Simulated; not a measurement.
Reactions of Cl2F2H2Si2, SMILES `F[SiH](F)[SiH](Cl)Cl`.

Gas-phase electronic energies from the program, PBE0-D4/def2-TZVP geometries. CCSD(T)/CBS adds triple-zeta CCSD(T) − MP2 to the extrapolated MP2 energy (def2 sets, frozen cores). This one scheme is used for every species. DFT in def2-TZVPP. For Ge, Mg outer-core shells are correlated without core-valence functions, which leaves a few kJ/mol of doubt a bond. Scalar relativity is left out up to krypton. Each species was taken in one conformer, which may not be the lowest. Close contacts that the SMILES don't draw, and that count in the energies: S···Al 2.54 Å in `[AlH2][O]CS`.

| reaction | ωB97X-V (kJ/mol) |
| --- | --- |
| `F[SiH](F)[SiH](Cl)Cl` + `O[SiH2]S[SiH](O)O` → `O[SiH2]S[SiH](Cl)Cl` + `O[SiH](O)[SiH](F)F` | 18 |
| `F[SiH](F)[SiH](Cl)Cl` + `[AlH2][O]CS` → `F[SiH](F)C[O][AlH2]` + `S[SiH](Cl)Cl` | -87 |
| `F[SiH](F)[SiH](Cl)Cl` + `C[O][Ge]([F])([F])[F]` → `F[Si](F)(F)[SiH](Cl)Cl` + `C[O][GeH]([F])[F]` | -102 |
| `F[SiH](F)[SiH](Cl)Cl` + `CO[SiH](O)[SiH3]` → `O[SiH](F)[SiH](Cl)Cl` + `CO[SiH](F)[SiH3]` | -11 |
| `F[SiH](F)[SiH](Cl)Cl` + ethane → `CC[SiH](Cl)Cl` + `F[SiH2]F` | -23 |
| `F[SiH](F)[SiH](Cl)Cl` + `OC(F)Cl` → `OC(F)[SiH](F)F` + trichlorosilane | -128 |
| `F[SiH](F)[SiH](Cl)Cl` + `N[SiH3]` → `[SiH3]N[SiH](Cl)Cl` + `F[SiH2]F` | -94 |
| `F[SiH](F)[SiH](Cl)Cl` + silanol → `F[SiH](F)O[SiH3]` + dichlorosilane | -158 |
| `F[SiH](F)[SiH](Cl)Cl` + `CC[SiH3]` → `CC[SiH](Cl)Cl` + `F[SiH](F)[SiH3]` | -25 |
| `F[SiH](F)[SiH](Cl)Cl` + `[MgH][O][SiH3]` → `F[SiH2][SiH](Cl)Cl` + `[F][Mg][O][SiH3]` | -25 |

**Question.** Give the CCSD(T)/CBS values in the same order. (Estimate.)

**Answer.** The calculation gave: 17, -92, -107, -10, -28, -134, -100, -164, -25, -31 kJ/mol.

Largest T1 diagnostic: 0.013, for `F[SiH](F)[SiH3]`.

Wall times of runs on species here (5 to 13 atoms): PBE0-D4/def2-TZVPP single point (29 runs), 0.6 to 24 s each on 2 to 4 threads, plus one NVIDIA H100 GPU for 3 of the runs; PBE0-D4/def2-TZVP vibrational analysis (21 runs), 4.1 s to 4.1 min each on 2 to 4 threads, plus one NVIDIA H100 GPU for one of the runs. They ran on various AMD EPYC, Arm Neoverse and Intel Xeon processors (where recorded). Some hosts and some GPUs were shared with other jobs. The program was a development build.
